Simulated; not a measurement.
Reactions of C2H6F2OSi, SMILES `C[SiH](F)OCF`.

Computed with an electronic-structure code on PBE0-D4/def2-TZVP structures; ΔE is electronic, products minus reactants. CCSD(T)/CBS is the MP2 limit (def2-TZVPP, def2-QZVPP) plus CCSD(T) − MP2 in def2-TZVPP, frozen cores. This one scheme is used for every species. Functionals use def2-TZVPP. For Ge outer-core shells are correlated without core-valence functions, which leaves a few kJ/mol of doubt a bond. Scalar relativity is left out up to krypton. One conformer a species, not always the lowest.

```csv
reaction,MP2/CBS(def2) (kJ/mol),PBE-D4 (kJ/mol),CCSD(T)/CBS(def2) (kJ/mol)
`C[SiH](F)OCF` + `C[O][AlH2]` → `C[SiH](F)[O][AlH2]` + `COCF`,-49,-43,-49
`C[SiH](F)OCF` + HCl → `C[SiH](F)Cl` + `OCF`,-4,-10,0
`C[SiH](F)OCF` → `FCOC(F)[SiH3]`,434,382,415
`C[SiH](F)OCF` + `CN([SiH3])[SiH3]` → `C[SiH2]N(C)[SiH3]` + `FCO[SiH2]F`,9,12,11
`C[SiH](F)OCF` → `OC[SiH](F)CF`,207,185,201
`C[SiH](F)OCF` + CH₄ → `CCO[SiH](C)F` + H–F,-24,-4,-17
`C[SiH](F)OCF` → `C[Si]F` + `OCF`,323,287,307
`C[SiH](F)OCF` + H₂O → `C[SiH](O)F` + `OCF`,-2,-7,-2
`C[SiH](F)OCF` + `C[SiH2]N` → `C[SiH2]NCF` + `C[SiH](O)F`,-23,-21,-20
`C[SiH](F)OCF` + `N[CH2][GeH3]` → `C[SiH](F)CN` + `FC[O][GeH3]`,72,62,71
```

Largest T1 diagnostic: 0.014, for `C[Si]F`.

Wall-clock times of runs on species here: PBE0-D4/def2-TZVP vibrational analysis (18 runs), 0.8 s to 4.3 min each. They ran on 2 to 4 threads of various AMD EPYC, Arm Neoverse and Intel Xeon processors (where recorded), plus one NVIDIA H100 GPU for one of the runs. Some shared hosts and GPUs; development build.
